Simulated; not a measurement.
Ni V, configuration [Ne] 3s2 3p5.75 3d6 4f0.25 (fractional occupations, a model configuration). Method: non-relativistic Kohn-Sham, PBE, spin-polarised, spherical densities, point nucleus; open shells are filled with parallel spins first; computed with a radial shooting solver on a logarithmic mesh with Libxc functionals.

X-ray form factor f0, the Fourier transform of the density (f0(0) = 24):

sin(theta)/lambda (1/angstrom)  f0 (electrons)
0.05                                    23.744
0.1                                     23.065
0.15                                    22.108
0.2                                     20.952
0.25                                    19.644
0.3                                     18.247
0.4                                     15.448
0.5                                     12.956
0.6                                     10.946
0.8                                      8.316
1                                        6.924
1.25                                     5.900
1.5                                      5.079
2                                        3.591

The calculation behind this took 0.13 s of wall time on one thread (processor not recorded).
